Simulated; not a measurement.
The numbers below are computed, except where a source is named.
Kinetic energies: the exact non-interacting value of the Kohn-Sham orbitals and orbital-free approximations, in hartree. Species: Ca2+ [Ar]; C2+ [He] 2s2. Code: a radial shooting solver on a logarithmic mesh with Libxc functionals. Model: non-relativistic Kohn-Sham, r2SCAN, spin-polarised, spherical densities, point nucleus; meta-GGA in the generalised Kohn-Sham scheme. Every spin shell is full or empty, so the densities are truly spherical. Functionals are evaluated on that one density, not self-consistently.

functional         Ca2+      C2+
exact           676.246  36.4055
Thomas-Fermi     629.52   32.629
von Weizsacker   383.94   33.072
TF + vW          1013.5   65.701
TF + vW/5        706.31   39.243
revAPBEK         680.00   36.598
Perdew 92        672.26   36.311
Thakkar          675.12   36.378
Pearson          666.93   34.782
LKT              866.08   55.377
PG1              828.89   52.730
DePristo-Kress   676.67   35.796

Run times: of two timed runs behind this, the shorter took 0.1 s of wall time and the longer 0.14 s, on one thread (processor not recorded).
